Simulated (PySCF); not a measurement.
Species: C₄H₁₁NSi.
InChI=1S/C4H11NSi/c1-4-2-3-6-5-4/h4-5H,2-3,6H2,1H3/t4-/m0/s1

Computed with PySCF at wB97X-D/def2-SVPD, non-relativistic, on one gas-phase PBE0-D3(BJ)/def2-SVP geometry that isn't relaxed in the solvent. The solvent is an IEF-PCM continuum (cavity from Bondi-type radii × 1.2), and excitations are vertical TDDFT with non-equilibrium linear response and a frozen core. The model holds no explicit solvent molecules, cavitation or dispersion.

Gas-phase singlets (H = HOMO, L = LUMO):

| state | E (eV) | λ (nm) | f | leading configurations |
| --- | --- | --- | --- | --- |
| S1 | 6.082 | 204 | 0.010 | H→L 78%, H→L+1 13% |
| S2 | 6.536 | 190 | 0.009 | H→L+1 69%, H→L 11% |
| S3 | 7.398 | 168 | 0.001 | H→L+3 59%, H→L+2 12% |
| S4 | 7.468 | 166 | 0.014 | H→L+2 59%, H→L+4 19% |
| S5 | 7.735 | 160 | 0.048 | H→L+4 42%, H→L+5 19%, H→L+3 14% |

Problem. How does the list change in chloroform (ε = 4.711)?

Solution. 
| state | E (eV) | λ (nm) | f | leading configurations | change by rank (eV) |
| --- | --- | --- | --- | --- | --- |
| S1 | 6.102 | 203 | 0.014 | H→L 80%, H→L+1 12% | +0.020 |
| S2 | 6.525 | 190 | 0.011 | H→L+1 70%, H→L 11% | -0.011 |
| S3 | 7.392 | 168 | 0.006 | H→L+2 60%, H→L+3 26% | -0.006 |
| S4 | 7.516 | 165 | 0.014 | H→L+4 28%, H→L+3 27%, H→L+2 13% | +0.048 |
| S5 | 7.759 | 160 | 0.076 | H→L+4 31%, H→L+3 22%, H→L+5 19% | +0.024 |

Problem. Give the list for acetonitrile (ε = 35.69), n² = 1.81.

Solution. 
| state | E (eV) | λ (nm) | f | leading configurations | change by rank (eV) |
| --- | --- | --- | --- | --- | --- |
| S1 | 6.120 | 203 | 0.013 | H→L 80%, H→L+1 12% | +0.038 |
| S2 | 6.536 | 190 | 0.010 | H→L+1 70%, H→L 11% | 0.000 |
| S3 | 7.397 | 168 | 0.006 | H→L+2 64%, H→L+3 22% | -0.001 |
| S4 | 7.561 | 164 | 0.014 | H→L+4 31%, H→L+3 28%, H→L+5 13% | +0.093 |
| S5 | 7.783 | 159 | 0.075 | H→L+4 29%, H→L+3 27%, H→L+5 18% | +0.048 |

Problem. The ground-state energy changes by -0.091 eV from gas to acetonitrile. By how much does the total energy of gas-phase S1 change?

Solution. E(S1) = E(S0) + excitation energy, so it changes by -0.091 + 0.038 = -0.053 eV: it is lowered less than the ground state, which is what a blue shift means. This is the vertical state, with the slow part of the continuum still set for S0.

Problem. How do the frontier levels move from gas to acetonitrile?

Solution. 
```
orbital  gas (eV)  solvent (eV)  change (eV)
 LUMO+2      2.90          2.96        +0.06
 LUMO+1      2.37          2.42        +0.05
   LUMO      2.20          2.30        +0.10
   HOMO     -8.40         -8.37        +0.03
 HOMO-1    -10.24        -10.16        +0.08
 HOMO-2    -10.86        -10.81        +0.05
 HOMO-3    -11.23        -11.09        +0.14
```

The HOMO–LUMO gap goes from 10.60 to 10.66 eV.

The pairwise dispersion term of wB97X-D wasn't added to the energies; at a given geometry it leaves orbitals and properties as they are.

Run times: 3 timed runs behind this (TDDFT wB97X-D/def2-SVPD; inputs of 17 atoms) took 69 to 94 s of wall time each, on one thread (processor not recorded).
